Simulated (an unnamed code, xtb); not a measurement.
**C4H11BrSi: 3 structures ranked**

3 gas-phase structures of C4H11BrSi, from a drawn sample of its isomers (lower ones may exist). Each was relaxed with GFN2-xTB; where two conformers were screened, the lower at r2SCAN-D4/def2-SVP is listed:

A. `CC[C@H](C)[SiH2]Br`, a singlet
B. `CC[C@H](Br)C[SiH3]`, a singlet
C. `CC[SiH](Br)CC`, a singlet

Task: Make a reasoned guess at their ranking by r2SCAN-D4/def2-SVP single-point energy.

Result: Calculated order at r2SCAN-D4/def2-SVP: C (0.0), A (8.9), B (40.2) kcal/mol.

Energies above the lowest of each column, in kcal/mol; the last columns are at B3LYP-D3(BJ)/def2-SVP geometries:

| structure | GFN2-xTB | HF/STO-3G | r2SCAN-D4/def2-SVP | B3LYP-D3(BJ)/def2-SVP | CCSD(T)/def2-SVP + ΔMP2/def2-TZVPP |
| --- | --- | --- | --- | --- | --- |
| C | 7.9 | 0.0 | 0.0 | 0.0 | 0.0 |
| A | 0.0 | 10.7 | 8.9 | 8.3 | 9.1 |
| B | 30.0 | 43.7 | 40.2 | 39.3 | 40.6 |

CCSD(T)/def2-SVP + ΔMP2/def2-TZVPP puts C lowest; GFN2-xTB picks A. Flexible structures stand in one conformer each, not always the lowest. ΔMP2 is the change of the MP2 energy from the smaller to the larger basis.

Programs: unnamed code, xtb 6.7.1.

Wall times with 17 atoms in the input: unnamed code (15 runs), 0.22 to 51 s each. They ran on 4 threads of Arm Neoverse V2. Each time covers all that its run computed. The hosts were shared, and the unnamed code was a development build.
